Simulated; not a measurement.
Values are calculated unless marked as measured or tabulated.
Ionisation of neutral americium, [Rn] 5f7 7s2, to [Rn] 5f7 7s1 as the strength of local exchange is varied. Level of theory: scalar-relativistic Kohn-Sham, Slater X-alpha exchange (alpha = 2/3 is LDA exchange), no correlation, spin-unpolarised, spherical densities, point nucleus (a radial shooting solver on a logarithmic mesh with Libxc functionals).

alpha  E(Am) (hartree)  exchange (hartree)  IE (eV)  -e of the level emptied (eV)  <r> of it (bohr)
0.581      -30303.7758           -413.4749    5.373                    2.899 (7s)             4.224
0.802      -30462.8529           -573.9071    6.425                    3.834 (7s)             3.994
0.854      -30500.4101           -611.9037    6.694                    4.081 (7s)             3.940
0.876      -30516.3142           -628.0075    6.810                    4.189 (7s)             3.918
1.014      -30616.2732           -729.4070    7.565                    4.893 (7s)             3.783
x          -30365.5747           -475.7028    5.762                    3.235 (7s)             4.136

Which alpha was used in the last row?

Answer. alpha = 0.667. NIST Atomic Spectra Database: 5.974 eV (measured). The Delta-SCF value meets it near alpha = 0.71. Spin polarisation and multiplet splitting are left out, so open shells lie too high by an amount that depends on their filling. Spin-orbit splitting is averaged out at the scalar-relativistic level.

Beside tabulated values, note that spin-unpolarised runs miss the spin-polarisation part of the exchange energy of open shells, and scalar-relativistic runs lack spin-orbit coupling.

Run times: 12 timed runs behind this took 0.25 to 0.54 s of wall time each (median 0.25 s), on one thread (processor not recorded).
